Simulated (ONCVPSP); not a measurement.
**Before and after: ONCV potential for americium**

ONCVPSP 4.0.1 input, shortened (lines: element, Z, core and valence counts, functional; n l f; lmax; l rc ep ncon nbas qcut; lloc lpopt rc5 dvloc0; l nproj debl; icmod fcfact rcfact), PBE, scalar-relativistic:

```
  Am 95.00   13    5        4      upf
    1    0    2.00
    2    0    2.00
    2    1    6.00
    3    0    2.00
    3    1    6.00
    3    2   10.00
    4    0    2.00
    4    1    6.00
    4    2   10.00
    4    3   14.00
    5    0    2.00
    5    1    6.00
    5    2   10.00
    5    3    7.00
    6    0    2.00
    6    1    6.00
    7    0    1.50
    7    1    0.50
    3
    0    2.05    0.00    4    8    6.00
    1    2.75    0.00    5    9    4.50
    2    2.95    0.08    4    8    3.20
    3    1.55    0.00    3    8   11.80
    4    5    1.00    6.00
    0    3    2.40
    1    3    0.60
    2    2    1.90
    3    2    2.60
    2    0.25    0.90
```

In the d channel the program set the typed energies aside and used 0.050, 1.950 Ha.

Change: p: rc 2.36.

Cutoffs: the cutoffs (Ha) at which the residual kinetic energy of the hardest occupied pseudo-wave falls to 1 and 0.1 mHa per electron; they do not see the model core or the augmentation charge, which bear on the density cutoff. Errors are all-electron minus pseudo energies relative to the spin-unpolarised reference configuration.

Question: What does the change do?

Answer: The potential gets neither clearly harder nor softer (49 Ha and 56 Ha → 49 Ha and 56 Ha); both files keep a bound ghost (s); the lowest positive-energy flag moves from p at 12.8 eV to p at 51.9 eV; the errors of the 4 common tests hardly move.

| quantity | base | changed |
| --- | --- | --- |
| cutoff, loose | 49 Ha | 49 Ha |
| cutoff, tight | 56 Ha | 56 Ha |
| loose cutoff by channel | s 13 Ha, p 5.1 Ha, f 49 Ha | s 13 Ha, p 8.8 Ha, f 49 Ha |
| bound ghosts | s | s |
| GHOST(+) flags under 300 eV | p at 12.8 eV, d at 115.4 eV | p at 51.9 eV, d at 115.4 eV |
| error for 5f7 6s2 6p6 7s2 7p0, meV [ΔE -1.50 eV] | +1.0 | +1.0 |
| error for 5f7 6s2 6p6 7s1 7p0, meV [ΔE 4.89 eV] | -3.6 | -3.6 |
| error for 5f7 6s2 6p6 7s0 7p0, meV [ΔE 16.77 eV] | -11 | -11 |
| error for 5f7 6s1 6p6 7s2 7p0, meV [ΔE 54.53 eV] | -69 | -76 |
| s: phases at 2.08 bohr within 0.05 rad from the reference energy up to (Ha; the scan ends near 5) | to the end of the scan | to the end of the scan |
| d: phases at 2.99 bohr within 0.05 rad from the reference energy up to (Ha; the scan ends near 5) | 4.1 | 4.1 |
| f: phases at 1.58 bohr within 0.05 rad from the reference energy up to (Ha; the scan ends near 5) | to the end of the scan | to the end of the scan |
| rms error of d²Exc/dni dnj with the model core, mHa | 1.04 | 1.00 |

 A true bound ghost makes a file unfit for plane-wave use even where its test errors are small: the radial tests pick states by their node count and pass the ghost by.

The phases are scanned on a grid, which can step over a narrow ghost, so a range of agreement may be shorter than given.

Of two timed runs behind this, the shorter took 7.1 s of wall time and the longer 7.9 s, on one thread (processor not recorded).
